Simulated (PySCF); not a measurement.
Several orderings of computed values.

Each SMILES stands for a single optimised conformer of the isolated species, non-relativistic unless stated; the electronic structure was computed with PySCF and density fitting.

The conformers computed, where there is a choice (atom-mapped SMILES and torsion angles):
- `[CH2:1]=[CH:2][C:3](=[CH2:4])[F:5]`: C1–C2–C3–C4 180°
- `[CH3:1][S:2](=[O:3])(=[O:4])[c:5]1[cH:6][cH:7][cH:8][cH:9][n:10]1`: C1–S2–C5–C6 138°
- `[CH2:1]=[C:2]([O:3][SiH3:4])[c:5]1[cH:6][cH:7][cH:8][cH:9][n:10]1`: C1–C2–O3–Si4 1°, C1–C2–C5–C6 -179°
- `[CH2:1]=[C:2]=[CH:3][CH2:4][F:5]`: C2–C3–C4–F5 -126°
- `[CH2:1]=[CH:2][C@@H:3]([AsH2:4])[CH2:5][AsH2:6]`: C1–C2–C3–As4 103°, C2–C3–C5–As6 56°, H–As4–C3–C2 162°, H–As4–C3–C2 69°, H–As6–C5–C3 158°, H–As6–C5–C3 65°
- `[CH3:1]/[CH:2]=[C:3](\[CH3:4])[C@H:5]([CH3:6])[CH2:7][Cl:8]`: C2–C3–C5–C6 -120°, C3–C5–C7–Cl8 -171°

Question: Rank by smallest rotational constant, highest first (PBE0-D3(BJ)/def2-SVP).
A. `C=C=CCF`
B. `C=C(C=C)F`
C. `F[C@H]1[C@@H]2[C@H]1C2`
D. `CC#CCF`
E. `CS(=O)(=O)c1ccccn1`
F. `C=C(O[SiH3])c1ccccn1`

Answer: C (4.453 GHz), B (3.003 GHz), A (2.215 GHz), D (1.920 GHz), E (0.742 GHz), F (0.526 GHz).

By how much do the two ends of that ranking differ?

By 3.927 GHz, between `F[C@H]1[C@H]2C[C@@H]12` and `C=C(O[SiH3])c1ccccn1`.

Question: Rank by lowest triplet excitation (Tamm–Dancoff), highest first (TDA CAM-B3LYP/def2-SVPD at PBE0-D3(BJ)/def2-SVP geometries).
A. `C=C(O[SiH3])c1ccccn1`
B. `C=C[C@@H]([AsH2])C[AsH2]`
C. `C=[CH][Be][CH3]`
D. `C1[C@@H]2[C@H]1[C@@H]2F`

Answer: D (6.96 eV), B (4.16 eV), C (3.98 eV), A (3.24 eV).

Give the two extremes of that set in kJ/mol.

`C=C(O[SiH3])c1ccccn1`: 313 kJ/mol; `F[C@H]1[C@H]2C[C@@H]12`: 672 kJ/mol.

Question: Rank by vertical ionisation energy, highest first (ΔSCF CAM-B3LYP/def2-SVPD at PBE0-D3(BJ)/def2-SVP geometries).
A. `C=C[C@@H]([AsH2])C[AsH2]`
B. `C=C(O[SiH3])c1ccccn1`
C. `C=[CH][Be][CH3]`
D. `C/C=C(\C)[C@H](C)CCl`

Answer: C (10.19 eV), D (8.89 eV), A (8.67 eV), B (8.39 eV).

Give the two extremes of that set in kJ/mol.

`C=C(O[SiH3])c1ccccn1`: 809 kJ/mol; `C=[CH][Be][CH3]`: 983 kJ/mol.

Question: Rank by electronic spatial extent ⟨r²⟩ about the centre of nuclear charge, lowest first (CAM-B3LYP/def2-SVPD at PBE0-D3(BJ)/def2-SVP geometries).
A. `C=C[C@@H]([AsH2])C[AsH2]`
B. `C=[CH][Be][CH3]`
C. `F[C@H]1[C@H]2C[C@@H]12`
D. `N#CC1=C(F)[NH+]=CN1`
E. `C/C=C(\C)[C@H](C)CCl`
F. `C=C(O[SiH3])c1ccccn1`

Answer: C (335 bohr²), B (446 bohr²), D (829 bohr²), E (1696 bohr²), A (2024 bohr²), F (2075 bohr²).

Question: Rank by dipole moment, lowest first (CAM-B3LYP/def2-SVPD at PBE0-D3(BJ)/def2-SVP geometries).
A. `C/C=C(\C)[C@H](C)CCl`
B. `C=[CH][Be][CH3]`
C. `C([C@@H](C=C)[AsH2])[AsH2]`
D. `C=C(O[SiH3])c1ccccn1`

Answer: B (0.12 D), C (0.47 D), D (1.53 D), A (2.42 D).

Question: Rank by HOMO–LUMO gap, lowest first (CAM-B3LYP/def2-SVPD at PBE0-D3(BJ)/def2-SVP geometries).
A. `C=C[C@@H]([AsH2])C[AsH2]`
B. `F[C@H]1[C@H]2C[C@@H]12`
C. `C=[CH][Be][CH3]`
D. `C=C(O[SiH3])C1=CC=CC=N1`

Answer: D (7.58 eV), A (8.67 eV), C (9.35 eV), B (10.73 eV).

By how much do the two ends of that ranking differ?

By 3.15 eV, between `F[C@H]1[C@H]2C[C@@H]12` and `C=C(O[SiH3])c1ccccn1`.

Wall-clock times: PBE0-D3(BJ)/def2-SVP geometry optimisation (6 runs, 10 to 19 atoms), 8.3 s to 14 min each; TDDFT CAM-B3LYP/def2-SVPD (6 runs, 10 to 21 atoms), 37 s to 17 min each. They ran on one thread of Arm Neoverse V1 or Intel Xeon at 2.5 GHz (where recorded). This isn't a like-for-like benchmark. Some hosts were shared with other jobs, which can slow a run.
